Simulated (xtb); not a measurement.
Here is a job for xtb.
```
$ xtb mol.xyz --gfn 2 --chrg 1 --alpb thf --json

# file mol.xyz
13

B      0.86251219    -1.19327684     0.20470020
N      1.39506126     0.13710217     0.26582380
B      0.66986180     1.29721651     0.08876115
N     -0.82466883     1.14092094    -0.19571883
B     -1.41304089    -0.26903579    -0.26514000
N     -0.54097915    -1.31871608    -0.06312431
H      1.53770716    -2.12740221     0.36494437
H      2.38574493     0.21228932     0.45529505
H      1.11296446     2.37378670     0.14057704
H     -1.03809559     1.62294398    -1.07286357
H     -1.34412975     1.67284054     0.50748952
H     -2.55236918    -0.38238491    -0.48219127
H     -0.90438046    -2.26174200    -0.10372250
```

**Question.** Predict the HOMO-LUMO gap from GFN2-xTB with ALPB(thf) run with xtb 6.7.1.

**Answer.** 4.65 eV

**Question.** What total energy does GFN2-xTB with ALPB(thf) give?

**Answer.** -15.880510 Ha

**Question.** What partial charges in atom order does GFN2-xTB with ALPB(thf) give?

**Answer.** B1 0.28, N2 -0.25, B3 0.27, N4 -0.25, B5 0.27, N6 -0.25, H7 -0.06, H8 0.24, H9 -0.04, H10 0.29, H11 0.29, H12 -0.04, H13 0.24
